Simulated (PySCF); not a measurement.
Precursor series Zr NH2-OCH3. Gas-phase values, no solvent. One relaxed conformer stands for each flexible species; it need not be the lowest.

Calculation: PBE-D3(BJ)/def2-TZVP // PBE-D3(BJ)/def2-SVP (PySCF). 

```
species                                          charge on the central atom (Mulliken) (e)  HOMO (eV)  mean distance from the central atom to its bonded neighbours (Å)  HOMO–LUMO gap (eV)
-----------------------------------------------  -----------------------------------------  ---------  ----------------------------------------------------------------  ------------------
0 of 4 NH2 replaced by OCH3 ([Zr(NH2)4])                                              1.51      -5.34                                                             2.059                4.50
1 of 4 NH2 replaced by OCH3                                                           1.51      -5.36                                                             2.032                   ?
2 of 4 NH2 replaced by OCH3 ([Zr(NH2)2(OCH3)2])                                       1.50          ?                                                             2.005                   ?
3 of 4 NH2 replaced by OCH3 ([Zr(NH2)(OCH3)3])                                        1.51      -5.41                                                                 ?                4.77
4 of 4 NH2 replaced by OCH3 ([Zr(OCH3)4])                                             1.51      -6.02                                                                 ?                5.47
```

Problem. Some entries are withheld; supply them.

Solution. 
- 1 of 4 NH2 replaced by OCH3, HOMO–LUMO gap (eV): 4.68
- 2 of 4 NH2 replaced by OCH3 ([Zr(NH2)2(OCH3)2]), HOMO (eV): -5.28
- 2 of 4 NH2 replaced by OCH3 ([Zr(NH2)2(OCH3)2]), HOMO–LUMO gap (eV): 4.35
- 3 of 4 NH2 replaced by OCH3 ([Zr(NH2)(OCH3)3]), mean distance from the central atom to its bonded neighbours (Å): 1.976
- 4 of 4 NH2 replaced by OCH3 ([Zr(OCH3)4]), mean distance from the central atom to its bonded neighbours (Å): 1.945
